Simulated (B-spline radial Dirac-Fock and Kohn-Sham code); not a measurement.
# Magnetic form factor of the 5d shell of Po⁹⁺

System: Po⁹⁺, configuration 1s2 2s2 2p6 3s2 3p6 3d10 4s2 4p6 4d10 4f14 5s2 5p6 5d7.

The computed values come from a radial finite-basis atomic code: relativistic Hartree-Fock (Dirac-Fock) wave functions, averaged over the configuration. ⟨j_K⟩ is the integral of the 5d radial density with the spherical Bessel function j_K(4πsr), s = sin θ/λ.

```tsv
s (Å⁻¹)	⟨j0⟩	⟨j2⟩	⟨j4⟩
0	1.0000	0.0000	0.0000
0.05	0.9766	0.0093	0.0000
0.1	0.9093	0.0356	0.0005
0.15	0.8062	0.0744	0.0023
0.2	0.6789	0.1193	0.0065
0.25	0.5405	0.1634	0.0142
0.3	0.4036	0.2006	0.0257
0.35	0.2785	0.2265	0.0406
0.4	0.1724	0.2390	0.0579
0.45	0.0887	0.2380	0.0760
0.5	0.0281	0.2252	0.0933
0.6	-0.0329	0.1751	0.1196
0.7	-0.0381	0.1133	0.1292
0.8	-0.0175	0.0585	0.1221
0.9	0.0077	0.0198	0.1030
1	0.0269	-0.0019	0.0783
1.1	0.0368	-0.0099	0.0536
1.2	0.0385	-0.0089	0.0323
1.4	0.0275	0.0036	0.0053
1.6	0.0124	0.0149	-0.0033
```

Radial moments of the shell: ⟨r²⟩ = 1.282, ⟨r⁴⟩ = 2.428, ⟨r⁶⟩ = 6.369 in powers of bohr.
